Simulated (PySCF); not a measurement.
## Match the barriers

Saddle point of CH4BCl2F, singlet (BCl₂F ([F][B]([Cl])[Cl]) + CH₄ → CH₃BCl₂ ([CH3][B]([Cl])[Cl]) + HF; bonds formed: B1–C6, F2–H5; bonds broken: B1–F2, H5–C6), PBE0-D4/def2-TZVP structure:

| atom | x (Å) | y (Å) | z (Å) |
| --- | --- | --- | --- |
| B1 | 0.0607 | 0.6496 | -0.5206 |
| F2 | 1.4062 | -0.0270 | -1.0628 |
| Cl3 | -1.1323 | 0.6640 | -1.8408 |
| Cl4 | 0.4809 | 2.1944 | 0.2559 |
| H5 | 0.8353 | -0.5746 | -0.2249 |
| C6 | -0.2662 | -0.5864 | 0.6338 |
| H7 | -1.1799 | -0.0892 | 0.9656 |
| H8 | 0.3726 | -0.6590 | 1.5180 |
| H9 | -0.5774 | -1.5717 | 0.2759 |

Program: PySCF 2.14 with density fitting (its default auxiliary sets; JK sets also for MP2 and CCSD(T)). Basis: def2-TZVPP, with def2-QZVPP for the basis limit. Cores are frozen in the correlated methods. Extrapolation: Hartree–Fock as exp(−7.88 √X), correlation as X^−2.97. Four methods, as single points on the PBE0-D4 structures, gave these electronic barriers from the start structure: 51.46, 54.96, 66.21, 81.92 kcal/mol.

Question: The methods were, in alphabetical order, BHLYP-D4, HF, PBE-D4, PBE0-D4. Which gave which? (A judgement: the text doesn't fix the answer.)

Answer: By the calculation: PBE-D4 51.46; PBE0-D4 54.96; BHLYP-D4 66.21; HF 81.92 kcal/mol. For comparison, CCSD(T) at an estimated basis limit (MP2 extrapolated from triple and quadruple zeta, plus CCSD(T) − MP2 in triple zeta) gives 59.30 kcal/mol.

T1 diagnostic: at most 0.011. The start structure is not quite a true minimum (one mode of 42i cm⁻¹). The end structure is not quite a true minimum (one mode of 89i cm⁻¹).

Labels in which every atom is bracketed show which atoms are joined, not bond orders.

For scale, one of the runs: CCSD(T)/def2-TZVPP, 233 basis functions, launched by `OMP_NUM_THREADS=4 python run.py`. Hardware: 4 CPU threads of an Intel Xeon, shared host. Wall time 24 min; peak host memory 4.8 GiB.
